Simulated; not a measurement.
The numbers below are computed, except where a source is named.
All-electron atom: Md48+ in [Kr] 4d10 4f7.

Code: a radial shooting solver on a logarithmic mesh with Libxc functionals. Model: Dirac Kohn-Sham, PBE, spin-unpolarised, spherical densities, point nucleus; open shells fill j = l - 1/2 first.

Energy parts (hartree):
part                       energy
total                 -34390.9775
kinetic                45362.1675
electron-nucleus      -87345.4464
Hartree                 8076.0054
exchange-correlation    -483.7040

Orbitals (lengths in bohr, moments of r in powers of bohr; r(90%) holds 90 % of the orbital's charge):
orbital  occ.  eigenvalue (hartree)  r(90%)  <1/r>
1s1/2       2             -5453.209  0.0221  148.2
2s1/2       2             -1119.394  0.0775  38.29
2p1/2       2             -1084.473  0.0665  38.07
2p3/2       4             -857.5640  0.0819  25.42
3s1/2       2             -347.1363   0.188  13.77
3p1/2       2             -331.5448   0.180  13.63
3p3/2       4             -277.4595   0.208  10.27
3d3/2       4             -254.2476   0.184  10.16
3d5/2       6             -243.9307   0.192  9.563
4s1/2       2             -143.7500   0.378  6.133
4p1/2       2             -136.6128   0.377  6.020
4p3/2       4             -120.3845   0.422  4.877
4d3/2       4             -109.6108   0.416  4.735
4d5/2       6             -106.5962   0.428  4.527
4f5/2       6             -93.07434   0.401  4.333
4f7/2       1             -92.15843   0.406  4.256
5s1/2       0             -77.01256   0.664  3.249
5p1/2       0             -73.67899   0.672  3.178
5p3/2       0             -67.39691   0.732  2.732
5d3/2       0             -62.35218   0.745  2.637
5d5/2       0             -61.14887   0.760  2.555

The highest occupied level is 4f7/2 at -2507.8 eV. Summed over all electrons, <r^2> = 2.596 bohr^2, which gives a Langevin (diamagnetic) susceptibility term of -2.06 x 10^-6 cm^3/mol. For comparison, the ionisation energy in NIST's Atomic Spectra Database is 2480 eV (theoretical). In exact Kohn-Sham theory the highest level is minus the ionisation energy, but local and semilocal functionals leave it too shallow, through self-interaction and a potential that decays too fast; potentials with the right tail come closer.

Run on one thread of a shared host, so times are rough (Arm Neoverse V2): 0.14 s of CPU time, 0.14 s wall, 14 iterations on 2476 mesh points.

Beside tabulated values, note that spin-unpolarised runs miss the spin-polarisation part of the exchange energy of open shells.
